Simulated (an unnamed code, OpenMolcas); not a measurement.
## How methods differ on C2H8BN (SMILES BN(C)C)

C2H8BN has 12 atoms, charge 0, and is taken as a singlet. As SMILES, `BN(C)C`. The coordinates come from a PBE0-D4/def2-TZVP relaxation.

Quantity: the vertical ionisation energy (to the doublet cation), in eV. The values are calculated.

| level | kind | program | value (eV) | CPU time (all runs) |
| --- | --- | --- | --- | --- |
| PBE/cc-pVDZ | GGA | unnamed code | 9.41 | 18 s |
| r2SCAN/cc-pVDZ | meta-GGA | OpenMolcas | 9.38 | – |
| M06-2X/cc-pVDZ | hybrid meta-GGA | OpenMolcas | 9.61 | – |
| CAM-B3LYP/cc-pVDZ | range-separated hybrid | unnamed code | 9.53 | 25 s |
| wB97M-V/cc-pVDZ | range-separated hybrid | unnamed code | 9.56 | 2.1 min |
| wB97X/cc-pVDZ | range-separated hybrid | unnamed code | 9.52 | 83 s |
| RPA@PBE0/cc-pVDZ | RPA | unnamed code | 9.62 | 36 s |
| MP2/cc-pVDZ | perturbation theory | unnamed code | 9.71 | 14 s |

The values span 9.38 to 9.71 eV. Times are those of the runs behind each value, whatever else they computed, on shared processors of several kinds: orders of magnitude only.

Hardware used for the timed run behind this: one thread of Intel Xeon Platinum 8375C (Ice Lake). The host was shared with other jobs. The unnamed code was a development build.
